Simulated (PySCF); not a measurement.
Caution: the restricted solution is unstable towards spin-unrestricted or complex orbitals, so a lower solution exists.

Method: PBE0-D3(BJ)/def2-TZVP (PySCF).

```python
import json, numpy as np
from pyscf import gto, dft
from fastk import lowrank_exchange
atoms = """
C     -0.102963     0.498829    -0.000000
F      0.996710    -0.195355    -0.000003
H     -0.893748    -0.303474     0.000004
"""
def scf(charge, spin, dm0=None):
    mol = gto.M(atom=atoms, basis='def2-tzvp', ecp={}, charge=charge, spin=spin, verbose=4, max_memory=1680)
    mf = dft.KS(mol, xc='pbe0').density_fit(auxbasis="def2-universal-jkfit")
    mf.disp = 'd3bj'
    mf.grids.level = 3
    mf.conv_tol = 1e-8
    mf.max_cycle = 60
    mf.kernel(dm0)
    if not mf.converged:
        mf = mf.newton().run(mf.mo_coeff, mf.mo_occ).undo_soscf()
    return mf
mf = scf(0, 0)
lowrank_exchange(mf)  # same exchange matrices as the stock routine, built faster for response steps
e, occ = np.ravel(mf.mo_energy), np.ravel(mf.mo_occ)
ev = 27.211386245988
occupied, empty = np.sort(e[occ > 0]) * ev, np.sort(e[occ == 0]) * ev
print("highest occupied levels (eV):", np.round(occupied[-6:], 3))
print("lowest empty levels (eV):", np.round(empty[:6], 3))
res = dict(converged=bool(mf.converged), energy=mf.e_tot, dispersion=float(mf.get_dispersion()) if mf.do_disp() else 0.0, nlc=bool(mf.do_nlc()), nao=mf.mol.nao, cycles=mf.cycles,
           occupied=occupied[-8:].tolist(), empty=empty[:8].tolist(), dipole=mf.dip_moment().tolist(), s2=float(mf.spin_square()[0]),
           mulliken=mf.mulliken_pop(verbose=3)[1].tolist(), meta_lowdin=mf.mulliken_meta(verbose=3)[1].tolist())
mf.grids = dft.gen_grid.Grids(mf.mol).set(level=1).build()  # coarser grid for the response steps
res["stable_to_uks"] = bool(mf.stability(internal=False, external=True, return_status=True)[3])
json.dump(res, open("result.json", "w"))
```

Output (fastk is a local helper that only speeds up exchange builds; the second block of atomic charges is the meta-Löwdin one):

```
nuclear repulsion = 27.3072478021839
number of shells = 26
number of NR pGTOs = 100
number of NR cGTOs = 68
basis = def2-tzvp
ecp = {}

******** <class 'pyscf.df.df_jk.DFRKS'> ********
method = DFRKS
initial guess = minao
damping factor = 0
level_shift factor = 0
DIIS = <class 'pyscf.scf.diis.CDIIS'>
diis_start_cycle = 1
diis_space = 8
diis_damp = 0
SCF conv_tol = 1e-08
SCF conv_tol_grad = None
SCF max_cycles = 60
direct_scf = False
XC library pyscf.dft.libxc version 7.1.2
    S. Lehtola, C. Steigemann, M. J. T. Oliveira, and M. A. L. Marques,  SoftwareX 7, 1–5 (2018)
XC functionals = pbe0
    C. Adamo and V. Barone,  J. Chem. Phys. 110, 6158 (1999)
    M. Ernzerhof and G. E. Scuseria,  J. Chem. Phys. 110, 5029 (1999)
radial grids:
    Treutler-Ahlrichs [JCP 102, 346 (1995); DOI:10.1063/1.469408] (M4) radial grids

becke partition: Becke, JCP 88, 2547 (1988); DOI:10.1063/1.454033
grids dens level: 3
symmetrized grids: False
small_rho_cutoff = 0
Initial guess from minao.
tot grids = 38192
******** <class 'pyscf.df.df.DF'> ********
auxbasis = def2-universal-jkfit
Calc dispersion correction with DFTD3.
Parameters: xc=pbe0, version=d3bj, atm=False
init E= -138.408516130109
  HOMO = -0.232962893489194  LUMO = -0.12340282847865  gap/eV = 2.98128
cycle= 1 E= -138.293504843713  delta_E= 0.115  |g|= 0.387  |ddm|= 1.35
  HOMO = -0.2779614180868  LUMO = -0.124779299044231  gap/eV = 4.16830
cycle= 2 E= -138.250420951669  delta_E= 0.0431  |g|= 0.657  |ddm|= 0.423
  HOMO = -0.266482125322671  LUMO = -0.106357910620925  gap/eV = 4.35720
cycle= 3 E= -138.317884363398  delta_E= -0.0675  |g|= 0.057  |ddm|= 0.274
  HOMO = -0.263367300258622  LUMO = -0.0994242273023644  gap/eV = 4.46112
cycle= 4 E= -138.318383660439  delta_E= -0.000499  |g|= 0.0102  |ddm|= 0.036
  HOMO = -0.26639982562525  LUMO = -0.101968420626665  gap/eV = 4.47441
cycle= 5 E= -138.318403954098  delta_E= -2.03e-05  |g|= 0.00261  |ddm|= 0.0135
  HOMO = -0.265785960586872  LUMO = -0.101364037793932  gap/eV = 4.47415
cycle= 6 E= -138.318405770333  delta_E= -1.82e-06  |g|= 0.000236  |ddm|= 0.00349
  HOMO = -0.265807207343169  LUMO = -0.101395414837803  gap/eV = 4.47387
cycle= 7 E= -138.318405786687  delta_E= -1.64e-08  |g|= 5.66e-05  |ddm|= 0.000348
  HOMO = -0.265808863239616  LUMO = -0.101396835341291  gap/eV = 4.47388
cycle= 8 E= -138.318405787379  delta_E= -6.92e-10  |g|= 6.4e-06  |ddm|= 5.86e-05
  HOMO = -0.265808625952737  LUMO = -0.101396371735778  gap/eV = 4.47389
Extra cycle  E= -138.31840578738  delta_E= -1.31e-12  |g|= 7.17e-06  |ddm|= 7.97e-06
converged SCF energy = -138.31840578738
highest occupied levels (eV): [-36.116 -19.45  -15.403 -14.561 -13.329  -7.233]
lowest empty levels (eV): [-2.759  2.109  2.927  5.814  6.285  6.764]
Calc dispersion correction with DFTD3.
Parameters: xc=pbe0, version=d3bj, atm=False
Dipole moment(X, Y, Z, Debye): -0.53115, -1.40064,  0.00000
 ** Mulliken atomic charges  **
charge of    0C =     -0.03573
charge of    1F =     -0.07167
charge of    2H =      0.10740
 ** Mulliken atomic charges  **
charge of    0C =      0.04958
charge of    1F =     -0.14791
charge of    2H =      0.09833
tot grids = 12952
rhf_real2complex: lowest eigs of H = [0.05845142 0.27197554 0.28594523]
<class 'pyscf.df.df_jk.DFRKS'> wavefunction is stable in the real -> complex stability analysis
rhf_external: lowest eigs of H = [-0.02346319  0.20910555  0.22238115]
<class 'pyscf.df.df_jk.DFRKS'> wavefunction has an RHF/RKS -> UHF/UKS instability
```

Cost: about 4 core-seconds (a rough figure).
